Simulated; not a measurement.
Results of a calculation; reference values are marked as such.
Isoelectronic series with 46 electrons, all held in the configuration [Kr] 4d10, which need not be the ground one along the series. Level of theory: Dirac Kohn-Sham, PBE, spin-unpolarised, spherical densities, finite nucleus; Fermi nuclear charge, rms radius of each element as measured or else 0.836 A^(1/3) + 0.57 fm (a radial shooting solver on a logarithmic mesh with Libxc functionals). Total energies (hartree) and orbital eigenvalues (eV):

ion,E (hartree),4d5/2,4d3/2
Pd,-5046.84357,-3.8814,-4.3163
In3+,-5881.12713,-47.5216,-48.4089
Te6+,-6788.45852,-113.0852,-114.6164
Cs9+,-7769.6846,-196.7442,-199.1511
Ce12+,-8826.0111,-297.2988,-300.8592
Pm15+,-9958.8859,-414.1953,-419.2373
Gd18+,-11169.9403,-547.1310,-554.0375
Ho21+,-12461.1209,-695.9248,-705.1383
Yb24+,-13834.4728,-860.4641,-872.4914
Ta27+,-15292.4224,-1040.678,-1056.095
Os30+,-16837.5733,-1236.522,-1255.979
Au33+,-18472.9572,-1447.972,-1472.198
Pb36+,-20201.8320,-1675.018,-1704.828
At39+,-22028.0635,-1917.658,-1953.958
Ra42+,-23955.4576,-2175.900,-2219.692

Cost: 15 timed runs behind this needed 0.09 to 0.12 s of wall time each (median 0.1 s), on one thread (processor not recorded).
